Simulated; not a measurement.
One change: `O[SiH2][AlH][F]` becomes `O[SiH2][AlH][Cl]`.

PBE0-D4/def2-TZVP geometries, multiplicity 1. Each molecule was computed in one conformer, which needn't be the lowest.

```tsv
property	`O[SiH2][AlH][F]`
size of the dipole moment (B3LYP/def2-TZVPP) / D	0.85
zero-point energy (PBE0-D4/def2-TZVP) / kJ/mol	105.9
size of the dipole moment (PBE/def2-TZVPP) / D	0.68
ideal-gas entropy at 298 K and 1 bar (rigid rotor, harmonic PBE0-D4/def2-TZVP) / J/(mol·K)	350
HOMO energy (PBE/def2-TZVPP) / eV	-6.35
size of the dipole moment (ωB97M-V/def2-TZVPP) / D	0.84
```

Task: What does the change do to each property? (Estimate.)

Result: Computed: 
| property | `O[SiH2][AlH][Cl]` | shift |
| --- | --- | --- |
| size of the dipole moment (B3LYP/def2-TZVPP) / D | 1.19 | 0.34 |
| zero-point energy (PBE0-D4/def2-TZVP) / kJ/mol | 103.6 | -2.3 |
| size of the dipole moment (PBE/def2-TZVPP) / D | 0.98 | 0.30 |
| ideal-gas entropy at 298 K and 1 bar (rigid rotor, harmonic PBE0-D4/def2-TZVP) / J/(mol·K) | 367 | 17 |
| HOMO energy (PBE/def2-TZVPP) / eV | -6.46 | -0.11 |
| size of the dipole moment (ωB97M-V/def2-TZVPP) / D | 1.20 | 0.36 |

With PBE0 the HOMO falls by 0.08 eV and the LUMO falls by 0.28 eV, so the gap narrows by about 0.20 eV. PBE moves the HOMO by -0.11 eV and ωB97M-V by -0.06 eV. Dipoles are sizes alone; their direction can turn. Modes under 60 cm⁻¹, often nearly free rotors, make the harmonic entropy too high.

B3LYP here is the variant with VWN-RPA as its local correlation; programs differ in this.

Wall-clock times of runs on species here (8 atoms): PBE0-D4/def2-TZVPP single point (2 runs), 2.2 to 4 s each; B97M-V/def2-TZVPP single point (2 runs), 4.6 to 12 s each; wB97M-V/def2-TZVPP single point (2 runs), 7.5 to 16 s each; PBE0-D4/def2-TZVP relaxation (2 runs), 25 to 84 s each; PBE0-D4/def2-TZVP vibrational analysis (2 runs), 61 s to 2.4 min each. They ran on 2 threads of Arm Neoverse V1 or Intel Xeon 6975P-C. The hosts were shared with other jobs. The program was a development build.
